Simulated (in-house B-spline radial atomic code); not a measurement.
# Ionising Sg III (Sg2+) with different functionals

Computed with an all-electron radial atomic-structure program (B-spline basis): four-component Dirac-Coulomb Hamiltonian, Fermi nucleus of rms radius 5.96664 fm, spin-restricted, spherical fractional occupations for the functionals, and exact exchange of hybrids averaged over the configuration. The ionisation energy is the difference of two self-consistent energies, [Rn] 5f14 6d3 7s1 → [Rn] 5f14 6d3, without Breit or QED terms; ε is the level of the shell that loses the electron (mean over j).

```json
{"method": "BHandHLYP", "rung": "global hybrid", "ΔSCF (eV)": "25.38", "-ε(7s) (eV)": "23.48"}
{"method": "B3LYP", "rung": "global hybrid", "ΔSCF (eV)": "25.77", "-ε(7s) (eV)": "22.59"}
{"method": "PBE0", "rung": "global hybrid", "ΔSCF (eV)": "25.49", "-ε(7s) (eV)": "22.61"}
{"method": "LC-wPBE", "rung": "range-separated hybrid", "ΔSCF (eV)": "25.31", "-ε(7s) (eV)": "25.00"}
```

Q: Among the functionals, which spreads more, the ΔSCF values or the orbital energies?

A: The orbital energies: ΔSCF values span about 0.45 eV and the orbital energies 2.41 eV; here energy differences depend much less on the functional than eigenvalues do.

Q: How do they compare with the NIST value?

A: NIST lists 25.8 eV ± 0.5 (semi-empirical, ground level to ground level). Errors run from -0.49 to -0.03 eV; all lie within about twice that uncertainty, so the table can't rank the methods.

Cost: 4 timed runs behind this took 6.4 to 35 s of wall time each, on one thread (processor not recorded).
